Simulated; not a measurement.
Results of a calculation; reference values are marked as such.
Species: Hs+. Configuration: [Rn] 5f14 6d5 7s1 7p1 (not the ground configuration). Level of theory: scalar-relativistic Kohn-Sham, SCAN, spin-polarised, spherical densities, finite nucleus; open shells are filled with parallel spins first (spin-orbit coupling, left out, can overturn this in heavy ions); meta-GGA in the generalised Kohn-Sham scheme; Fermi nuclear charge, rms radius 5.97 fm (estimated from 0.836 A^(1/3) + 0.57 fm) (a radial shooting solver on a logarithmic mesh with Libxc functionals).

Unscreened Slater integrals over Kohn-Sham orbitals (hartree). They are taken over the spin-up orbitals.

integral      value
F0(7p,7p)   0.25573
F2(7p,7p)   0.14119
F0(7p,6d)   0.30616
F2(7p,6d)   0.11420
G1(7p,6d)  0.062281
G3(7p,6d)  0.048099
F0(7p,7s)   0.28899
G1(7p,7s)   0.15311
F0(7p,5f)   0.33140
F2(7p,5f)  0.046752
G2(7p,5f)  0.011203
G4(7p,5f)  0.010070
F0(6d,6d)   0.47181
F2(6d,6d)   0.25060
F4(6d,6d)   0.16704
F0(6d,7s)   0.39244
G2(6d,7s)   0.14287
F0(6d,5f)   0.59249
F2(6d,5f)   0.17269
F4(6d,5f)  0.085574
G1(6d,5f)  0.064866
G3(6d,5f)  0.055656
G5(6d,5f)  0.044109
F0(7s,7s)   0.35142
F0(7s,5f)   0.44764
G3(7s,5f)  0.020568
F0(5f,5f)    1.1262
F2(5f,5f)   0.56968
F4(5f,5f)   0.37767
F6(5f,5f)   0.27976

Derived for the open shells (J is the average intra-shell exchange parameter used in DFT+U). 6d: Racah B = F2/49 - 5 F4/441 = 0.003220 hartree, C = 35 F4/441 = 0.01326 hartree, C/B = 4.12, F4/F2 = 0.667, J = (F2 + F4)/14 = 0.02983 hartree. 7p: J = F2/5 = 0.02824 hartree.

Run time: the calculation behind this needed 0.32 s of wall time on one thread (processor not recorded).
